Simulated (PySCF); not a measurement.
The aim was a calculation of Al (SMILES [Al-]), charge -1, triplet (in this run its highest filled SCF level lies above zero, so its values depend strongly on the basis, on diffuse functions most of all) with HF/def2-SVP run with PySCF.

Here is a job for PySCF.
```python
from pyscf import gto, scf

mol = gto.M(
    atom='''
Al    0.000000    0.000000    0.000000
''',
    basis='def2-svp',
    charge=-1,
    spin=2,
    verbose=4,
)

mf = scf.UHF(mol)
mf.max_cycles = 200
mf.conv_tol = 1e-2
mf.kernel()
mf.analyze()
```

The log (banner, timings and long lists left out):

```
PySCF version 2.14.0

[INPUT] verbose = 4
[INPUT] num. atoms = 1
[INPUT] num. electrons = 14
[INPUT] charge = -1
[INPUT] spin (= nelec alpha-beta = 2S) = 2
[INPUT] symmetry False subgroup None
[INPUT] Mole.unit = angstrom
[INPUT] Symbol           X                Y                Z      unit          X                Y                Z       unit  Magmom
[...]
nuclear repulsion = 0
number of shells = 8
number of NR pGTOs = 36
number of NR cGTOs = 18
basis = def2-svp
ecp = {}

******** <class 'pyscf.scf.uhf.UHF'> ********
method = UHF
initial guess = minao
damping factor = 0
level_shift factor = 0
DIIS = <class 'pyscf.scf.diis.CDIIS'>
diis_start_cycle = 1
diis_space = 8
diis_damp = 0
SCF conv_tol = 0.01
SCF conv_tol_grad = None
SCF max_cycles = 50
direct_scf = True
direct_scf_tol = 1e-13
number electrons alpha = 8  beta = 6
<class 'pyscf.scf.uhf.UHF'> does not have attributes  max_cycles
Set gradient conv threshold to 0.1
init E= -241.65276660978

cycle= 1 E= -241.763167549128  delta_E= -0.11  |g|= 0.0642  |ddm|= 1.05
cycle= 2 E= -241.771234496244  delta_E= -0.00807  |g|= 0.0228  |ddm|= 0.35
Extra cycle  E= -241.772141002506  delta_E= -0.000907  |g|= 0.00873  |ddm|= 0.0911
converged SCF energy = -241.772141002506  <S^2> = 2.0051673  2S+1 = 3.0034429
**** SCF Summaries ****
Total Energy =                        -241.772141002505634
Nuclear Repulsion Energy =               0.000000000000000
One-electron Energy =                 -339.801624441135743
Two-electron Energy =                   98.029483438630095
Two-electron Coulomb Energy =          116.286408903487171
DFT Exchange-Correlation Energy =      -18.256925464857076
**** MO energy ****
                             alpha | beta                alpha | beta
[...]
To work with the spin densities directly, `use mulliken_meta_spin()` only printing them here.

 ** Mulliken spin pop alpha/beta on meta-lowdin orthogonal AOs **
 ** Mulliken Spin Density (per AO)  **
spin_pop of  0 Al 1s       -0.00000
spin_pop of  0 Al 2s        0.00000
spin_pop of  0 Al 3s       -0.00760
spin_pop of  0 Al 4s        0.00777
spin_pop of  0 Al 2px       0.00000
spin_pop of  0 Al 2py      -0.00000
spin_pop of  0 Al 2pz       0.00000
spin_pop of  0 Al 3px       0.79580
spin_pop of  0 Al 3py       0.20552
spin_pop of  0 Al 3pz       0.93978
spin_pop of  0 Al 4px       0.02414
spin_pop of  0 Al 4py       0.00624
spin_pop of  0 Al 4pz       0.02851
spin_pop of  0 Al 3dxy     -0.00007
spin_pop of  0 Al 3dyz     -0.00001
spin_pop of  0 Al 3dz^2    -0.00004
spin_pop of  0 Al 3dxz     -0.00000
spin_pop of  0 Al 3dx2-y2   -0.00005
 ** Mulliken Spin Density (per atom)  **
spin density of  0 Al =      2.00000
 ** Mulliken pop alpha/beta on meta-lowdin orthogonal AOs **
 ** Mulliken pop       alpha | beta **
[...]
In total             8.00000 | 6.00000
 ** Mulliken atomic charges   ( Nelec_alpha | Nelec_beta ) **
charge of  0Al =     -1.00000  (     8.00000      6.00000 )

WARN: System has nonzero charge -1; the dipole moment is origin-dependent.
Location of origin: [0. 0. 0.]

Dipole moment(X, Y, Z, Debye): -0.00000, -0.00000, -0.00000
```

Task: What went wrong, and how is it mended?

Result: mf.max_cycles is no attribute (max_cycle is), and conv_tol is loose. The run ends without an error, but with the wrong result: -241.77214 Eh against -241.77231 Eh for the correct input (0.107 kcal/mol). Mend: drop both lines.
```diff
 mf = scf.UHF(mol)
-mf.max_cycles = 200
-mf.conv_tol = 1e-2
 mf.kernel()
```
